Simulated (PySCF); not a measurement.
Unrelated species, one level of theory. Method used: TDDFT CAM-B3LYP/def2-SVPD, vertical, gas phase, core orbitals frozen in the response in PySCF. Geometries: GFN2-xTB; one conformer of each isolated species. Triplets are in the Tamm–Dancoff approximation. 'Strongest' means the level of largest summed f among the lowest 8 singlets; it needn't be the same kind of state in each.

Question: Rank by computed lowest singlet excitation energy, highest first.
A. `CC(=S)C1CNC1`
B. `CN[Si@@H](F)[C@H](C)[SiH3]`
C. `CP1(=S)CC=CC1`
D. `C=P(C)(C)C`
E. `C/C=C\C`
F. `C(SCC)CC#N`
G. `CC(C)(C)P`
H. `c1ccc(cc1)[N+]#[C-]`

Answer: E (6.76 eV), G (6.49 eV), B (6.33 eV), C (5.84 eV), F (5.50 eV), H (5.33 eV), D (4.80 eV), A (2.54 eV).

| SMILES | S1 (eV) | f (S1) | T1 (eV) | f (strongest) | LUMO (eV) | HOMO (eV) | S1 mainly |
| --- | --- | --- | --- | --- | --- | --- | --- |
| C/C=C\C | 6.76 | 0.004 | 4.49 | 0.51 | 1.54 | -8.27 | H→L (86%) |
| CC(C)(C)P | 6.49 | 0.049 | 5.41 | 0.18 | 1.12 | -8.43 | H→L (74%) |
| CN[Si@@H](F)[C@H](C)[SiH3] | 6.33 | 0.003 | 6.05 | 0.09 | 1.07 | -8.45 | H→L (59%) |
| CP1(=S)CC=CC1 | 5.84 | 0.000 | 4.37 | 0.07 | 0.87 | -7.64 | H-1→L (79%) |
| CCSCCC#N | 5.50 | 0.000 | 5.08 | 0.03 | 0.85 | -8.17 | H→L (58%) |
| [C-]#[N+]c1ccccc1 | 5.33 | 0.000 | 3.85 | 0.64 | -0.33 | -8.80 | H-1→L (49%) |
| C=P(C)(C)C | 4.80 | 0.078 | 4.41 | 0.09 | 1.01 | -6.41 | H→L (87%) |
| CC(=S)C1CNC1 | 2.54 | 0.000 | 2.10 | 0.32 | -0.78 | -7.55 | H→L (99%) |

H and L stand for HOMO and LUMO.

Mean S1 by what the SMILES shows (count): single bonds only 6.41 eV (2); a double or triple bond but no aromatic ring 5.09 eV (5).

- `C/C=C\C`: Löwdin shares by element: HOMO carbon 84% (atoms not listed hold the other 16%); LUMO carbon 60% (atoms not listed hold the other 40%).
- `CC(C)(C)P`: Löwdin shares by element: HOMO phosphorus 62%, carbon 19% or more, hydrogen 6% or more; LUMO carbon 34% or more, phosphorus 16% (atoms not listed hold the other 51%).
- `CN[Si@@H](F)[C@H](C)[SiH3]`: Löwdin shares by element: HOMO nitrogen 56%, carbon 12% or more, silicon 9% or more, hydrogen 6% or more (atoms not listed hold the other 18%); LUMO silicon 25%, carbon 15% or more, hydrogen 10% or more (atoms not listed hold the other 49%).
- `CP1(=S)CC=CC1`: Löwdin shares by element: HOMO (one of a set within 0.03 eV) sulfur 73%, phosphorus 14%, carbon 9% or more; LUMO carbon 74% or more (atoms not listed hold the other 26%).
- `CCSCCC#N`: Löwdin shares by element: HOMO sulfur 70%, carbon 17% or more; LUMO sulfur 34%, carbon 23% or more, hydrogen 8% or more (atoms not listed hold the other 36%).
- `[C-]#[N+]c1ccccc1`: Löwdin shares by element: HOMO carbon 49% or more, nitrogen 12% (atoms not listed hold the other 39%); LUMO carbon 48% or more, nitrogen 12% (atoms not listed hold the other 41%).
- `C=P(C)(C)C`: Löwdin shares by element: HOMO carbon 55% or more, phosphorus 17%, hydrogen 15% or more; LUMO carbon 41% or more, hydrogen 9% or more (atoms not listed hold the other 50%).
- `CC(=S)C1CNC1`: S1 has the pattern of n→π* at C=S.

Time and hardware: 8 timed runs behind this (TDDFT CAM-B3LYP/def2-SVPD; inputs of 12 to 19 atoms) needed 16 s to 2 min of wall time each (median 39 s), on one thread of various Arm Neoverse and Intel Xeon processors (where recorded). Some hosts were shared with other jobs.
